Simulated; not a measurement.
Input:

Input:
```yaml
crystal:
  periodic: [false, false, false]
  atoms:
    - {symbol: Cd, position_ang: [-0.00000000, -0.00000000, -0.99187572]}
    - {symbol: Se, position_ang: [0.00000000, 0.00000000, 1.40029513]}
basis:
  gaussian:
    orbitals: def2-TZVPD
hamiltonian:
  xc: {name: PBE}
magnetization: {spin_polarized: true, initial_magnetization: 2}
```

Task: What final total energy does it print?

Result: -2568.93820 Eh (PBE/def2-TZVPD). The basis has 97 functions.
